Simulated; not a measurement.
The numbers below are computed, except where a source is named.
Species: Nb I. Configuration: [Kr] 4d4 5s1.

Level of theory: scalar-relativistic Kohn-Sham, BLYP, spin-polarised, spherical densities, point nucleus; open shells are filled with parallel spins first (spin-orbit coupling, left out, can overturn this in heavy ions) (a radial shooting solver on a logarithmic mesh with Libxc functionals).

Energy parts (eV):
total: -103953.597
kinetic: 107040.005
electron-nucleus: -250450.089
Hartree: 42702.858
exchange-correlation: -3246.372

Orbitals (lengths in bohr, moments of r in powers of bohr; r(max) is where P^2 peaks; r(90%) holds 90 % of the orbital's charge):
| orbital | occ. | eigenvalue (eV) | <r^2> | r(max) | <r^4> | r(90%) |
|---|---|---|---|---|---|---|
| 1s up | 1 | -18811.58 | 0.001757 | 0.02349 | 7.985e-06 | 0.0646 |
| 1s down | 1 | -18811.57 | 0.001757 | 0.02349 | 7.985e-06 | 0.0646 |
| 2s up | 1 | -2630.784 | 0.02945 | 0.1332 | 0.001493 | 0.244 |
| 2s down | 1 | -2630.464 | 0.02944 | 0.1332 | 0.001493 | 0.244 |
| 2p up | 3 | -2349.259 | 0.02318 | 0.1064 | 0.001071 | 0.224 |
| 2p down | 3 | -2349.018 | 0.02318 | 0.1064 | 0.001070 | 0.224 |
| 3s up | 1 | -438.0897 | 0.2253 | 0.3955 | 0.07892 | 0.656 |
| 3s down | 1 | -437.8990 | 0.2253 | 0.3956 | 0.07885 | 0.656 |
| 3p up | 3 | -346.1198 | 0.2317 | 0.3892 | 0.08801 | 0.675 |
| 3p down | 3 | -345.9093 | 0.2316 | 0.3893 | 0.08786 | 0.675 |
| 3d up | 5 | -195.7285 | 0.2264 | 0.3342 | 0.1006 | 0.695 |
| 3d down | 5 | -195.4167 | 0.2262 | 0.3344 | 0.1001 | 0.694 |
| 4s up | 1 | -58.5346 | 1.530 | 1.033 | 3.581 | 1.70 |
| 4s down | 1 | -56.7100 | 1.514 | 1.028 | 3.511 | 1.69 |
| 4p up | 3 | -34.7335 | 1.964 | 1.125 | 6.251 | 1.95 |
| 4p down | 3 | -32.7065 | 1.945 | 1.119 | 6.150 | 1.94 |
| 4d up | 4 | -3.4211 | 6.048 | 1.508 | 86.95 | 3.65 |
| 5s up | 1 | -4.2643 | 15.07 | 3.020 | 374.1 | 5.42 |

The highest occupied level is 4d up at -3.421 eV. The density falls to 0.001 e/bohr^3 at r = 4.77 bohr. Summed over all electrons, <r^2> = 58.33 bohr^2, which gives a Langevin (diamagnetic) susceptibility term of -46.2 x 10^-6 cm^3/mol. Spin moment in Bohr magnetons: 5.

The run behind this took 0.26 s of wall time on one thread (processor not recorded).
